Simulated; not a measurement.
Reactions of ClGeH₅Si, SMILES `[SiH3][GeH2][Cl]`.

Computed with an electronic-structure code on PBE0-D4/def2-TZVP structures; ΔE is electronic, products minus reactants. CBS: MP2 limit from def2 TZ/QZ plus the TZ coupled-cluster correction, frozen cores. This one scheme is used for every species. DFT in def2-TZVPP. For Ge outer-core shells are correlated without core-valence functions, which leaves a few kJ/mol of doubt a bond. Scalar relativity is left out up to krypton. One conformer a species, not always the lowest.

```
                                                                                  reaction  CCSD(T)/CBS(def2) (kJ/mol)
                      `[SiH3][GeH2][Cl]` + `C=CCCCC` → `C[CH2][GeH]([SiH3])[Cl]` + `C=CCC`                         -35
                                 `[SiH3][GeH2][Cl]` + `CCBO` → `CCBO[SiH3]` + `[Cl][GeH3]`                         -66
                   `[SiH3][GeH2][Cl]` + `CN[SiH2]Cl` → `CN([SiH3])[SiH2]Cl` + `[Cl][GeH3]`                         -33
`[SiH3][GeH2][Cl]` + `F[C@H]1C[Si@H]1[SiH3]` → `[SiH3][GeH2][SiH3]` + `F[C@H]1C[Si@@H]1Cl`                         -32
                     `[SiH3][GeH2][Cl]` + `O[SiH](S)Cl` → `O[SiH](Cl)[S][GeH2][Cl]` + SiH₄                         -42
                `[SiH3][GeH2][Cl]` + `N[Si](F)(F)Cl` → `F[Si](F)(Cl)[NH][GeH2][Cl]` + SiH₄                          -8
                             `[SiH3][GeH2][Cl]` + `OBOCF` → `OB([SiH3])OCF` + `[Cl][GeH3]`                          50
                                                     `[SiH3][GeH2][Cl]` → `Cl[SiH2][GeH3]`                           ?
                                  `[SiH3][GeH2][Cl]` + `C#CO` → `C#C[O][GeH2][SiH3]` + HCl                           ?
          `[SiH3][GeH2][Cl]` + `CO[SiH](O)C=O` → `[CH3][GeH]([SiH3])[Cl]` + `O=C[SiH](O)O`                           ?
```

**Question.** Fill in the missing values. (An estimate is asked.)

**Answer.** The program gave: `[SiH3][GeH2][Cl]` → `Cl[SiH2][GeH3]`: -20.8 kJ/mol; `[SiH3][GeH2][Cl]` + `C#CO` → `C#C[O][GeH2][SiH3]` + HCl: +30.7 kJ/mol; `[SiH3][GeH2][Cl]` + `CO[SiH](O)C=O` → `[CH3][GeH]([SiH3])[Cl]` + `O=C[SiH](O)O`: -96.5 kJ/mol.

Largest T1 diagnostic: 0.014, for `O=C[SiH](O)O`.

Wall times of runs on species here (2 to 18 atoms): PBE0-D4/def2-TZVPP single point (26 runs), 0.2 to 14 s each on 2 to 4 threads, plus one NVIDIA H100 GPU for 3 of the runs; PBE0-D4/def2-TZVP relaxation (26 runs), 0.65 s to 1.9 min each on 2 to 4 threads, plus one NVIDIA H100 GPU for 4 of the runs; CCSD(T)/def2-TZVPP single point (26 runs), 0.25 s to 5.5 min each on 2 to 4 threads, plus one NVIDIA H100 GPU for 5 of the runs; PBE0-D4/def2-TZVP vibrational analysis (17 runs), 1.5 s to 4 min each on 2 to 4 threads. They ran on various AMD EPYC, Arm Neoverse and Intel Xeon processors (where recorded). Some hosts and some GPUs were shared with other jobs. The program was a development build.
